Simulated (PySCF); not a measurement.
C₃H₁₁GaO (SMILES CO.[CH3][GaH][CH3]), singlet, at a GFN2-xTB geometry (such geometries of metal compounds can be far from the true shape); DF-PBE/pcseg-2 (PySCF).

Here is a job for PySCF.
```python
from pyscf import gto, scf, dft

mol = gto.Mole()
mol.atom = '''
    Ga    0.41438293   -0.48964751    0.32043385
    H     1.62286571   -1.02775828   -0.55861699
    C     0.83440820    0.93176288    1.70582396
    H     1.60929023    1.62908819    1.37344390
    H     1.18036115    0.49811440    2.64810866
    H    -0.05841041    1.52106751    1.94205292
    C    -1.25026061   -1.64142833    0.43664457
    H    -2.12151854   -1.04023894    0.71895036
    H    -1.15559046   -2.42722846    1.19126297
    H    -1.48513644   -2.13602784   -0.51047848
    C    -1.04380553    1.68166313   -1.77456498
    O    -0.04789433    0.73823209   -1.41199208
    H    -0.61069458    2.67626689   -1.90516007
    H    -1.76066019    1.70704031   -0.95643548
    H    -1.55320263    1.37483027   -2.69131241
    H     0.62792744    0.66607598   -2.09674942
'''
mol.basis = 'pcseg-2'
mol.verbose = 4
mol.max_memory = 1800
mol.build()

mf = dft.RKS(mol)
mf.xc = 'pbe'
mf = mf.density_fit(auxbasis='def2-universal-jkfit')
mf.kernel()
```

**Question.** Predict the main parts of the log of this PySCF run.

**Answer.** 
```
PySCF version 2.14.0

[INPUT] verbose = 4
[INPUT] num. atoms = 16
[INPUT] num. electrons = 68
[INPUT] charge = 0
[INPUT] spin (= nelec alpha-beta = 2S) = 0
[INPUT] symmetry False subgroup None
[INPUT] Mole.unit = angstrom
[INPUT] Symbol           X                Y                Z      unit          X                Y                Z       unit  Magmom
[...]
nuclear repulsion = 375.834936325444
number of shells = 53
number of NR pGTOs = 487
number of NR cGTOs = 317
basis = pcseg-2
ecp = {}

******** <class 'pyscf.df.df_jk.DFRKS'> ********
method = DFRKS
initial guess = minao
damping factor = 0
level_shift factor = 0
DIIS = <class 'pyscf.scf.diis.CDIIS'>
diis_start_cycle = 1
diis_space = 8
diis_damp = 0
SCF conv_tol = 1e-09
SCF conv_tol_grad = None
SCF max_cycles = 50
direct_scf = False
XC library pyscf.dft.libxc version 7.1.2
    S. Lehtola, C. Steigemann, M. J. T. Oliveira, and M. A. L. Marques,  SoftwareX 7, 1–5 (2018)
XC functionals = pbe
    J. P. Perdew, K. Burke, and M. Ernzerhof,  Phys. Rev. Lett. 77, 3865 (1996)
    J. P. Perdew, K. Burke, and M. Ernzerhof,  Phys. Rev. Lett. 78, 1396 (1997)
    J. P. Perdew, K. Burke, and M. Ernzerhof,  Phys. Rev. Lett. 77, 3865 (1996)
    J. P. Perdew, K. Burke, and M. Ernzerhof,  Phys. Rev. Lett. 78, 1396 (1997)
radial grids:
    Treutler-Ahlrichs [JCP 102, 346 (1995); DOI:10.1063/1.469408] (M4) radial grids

becke partition: Becke, JCP 88, 2547 (1988); DOI:10.1063/1.454033
pruning grids: <function nwchem_prune>
grids dens level: 3
symmetrized grids: False
atomic radii adjust function: <function treutler_atomic_radii_adjust>
small_rho_cutoff = 0
Set gradient conv threshold to 3.16228e-05
Initial guess from minao.
tot grids = 185232
init E= -2119.90429766417
[...]
cycle= 1 E= -2120.32305252215  delta_E= -0.419  |g|= 1.23  |ddm|=  2.8
[...]
cycle= 2 E= -2119.83393448944  delta_E= 0.489  |g|= 1.92  |ddm|= 2.23
[...]
cycle= 3 E= -2120.56525599562  delta_E= -0.731  |g|= 0.294  |ddm|= 1.53
[...]
cycle= 4 E= -2120.58005094107  delta_E= -0.0148  |g|= 0.0821  |ddm|= 0.21
[...]
cycle= 5 E= -2120.58104002863  delta_E= -0.000989  |g|= 0.0317  |ddm|= 0.08
[...]
cycle= 6 E= -2120.5812965408  delta_E= -0.000257  |g|= 0.00746  |ddm|= 0.0321
[...]
cycle= 7 E= -2120.58130869386  delta_E= -1.22e-05  |g|= 0.00129  |ddm|= 0.00693
[...]
cycle= 8 E= -2120.58130915248  delta_E= -4.59e-07  |g|= 0.00028  |ddm|= 0.00172
[...]
cycle= 9 E= -2120.58130917363  delta_E= -2.11e-08  |g|= 9.59e-05  |ddm|= 0.00032
[...]
cycle= 10 E= -2120.58130917593  delta_E= -2.3e-09  |g|= 2.12e-05  |ddm|= 8.55e-05
[...]
cycle= 11 E= -2120.58130917603  delta_E= -1.04e-10  |g|= 7.34e-06  |ddm|= 2.14e-05
[...]
Extra cycle  E= -2120.58130917601  delta_E= 2.09e-11  |g|= 1.21e-05  |ddm|= 1.57e-05
converged SCF energy = -2120.58130917601
```
